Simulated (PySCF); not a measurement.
Geometries of 2 isomers of [C4H6CuN2]+ (charge +1 and singlet state), from PySCF, PBE0-D3(BJ)/def2-SVP geometry optimisation, gas phase. One conformer each, no zero-point energy, no frequencies.

Question: Which is lower in electronic energy at this level?
A.
```xyz
13
angstrom
Cu     0.027   -0.010    0.001
C      0.027   -0.013    1.890
N      0.019   -0.013    3.047
C      0.004   -0.012    4.458
H     -1.036   -0.031    4.810
H      0.502    0.896    4.826
H      0.536   -0.900    4.828
C      0.014   -0.005   -1.887
N      0.001   -0.001   -3.044
C     -0.013    0.008   -4.455
H     -0.635   -0.823   -4.817
H      1.013   -0.109   -4.829
H     -0.429    0.962   -4.808
```
B.
```xyz
13
angstrom
Cu     0.010   -0.001    0.002
N      0.014   -0.006    1.865
C      0.014   -0.009    3.019
C      0.013   -0.012    4.462
H     -1.023   -0.055    4.831
H      0.492    0.905    4.835
H      0.566   -0.888    4.831
N      0.005    0.000   -1.862
C     -0.003    0.001   -3.016
C     -0.012    0.003   -4.458
H     -0.633   -0.828   -4.825
H      1.014   -0.116   -4.835
H     -0.426    0.954   -4.825
```

Answer: B. That is [Cu(NCMe)2]+ (`CC#[N]->[Cu+]<-[N]#CC`), 30.7 kcal/mol below the other.

| SMILES | atoms numbered as above | E (Eh) | relative (kcal/mol) | relative (kJ/mol) | dipole about centre of mass (D) |
| --- | --- | --- | --- | --- | --- |
| CC#[N]->[Cu+]<-[N]#CC | – | -1904.90486 | 0.0 | 0.0 | 0.03 |
| C[N+]#[C-]->[Cu+]<-[C-]#[N+]C | – | -1904.85587 | 30.7 | 128.6 | 0.06 |

Of two timed runs behind this (PBE0-D3(BJ)/def2-SVP geometry optimisation; inputs of 13 atoms), the shorter took 68 s of wall time and the longer 69 s, on one thread of Arm Neoverse V1 or Intel Xeon 6975P-C. The hosts were shared with other jobs, which can slow a run.
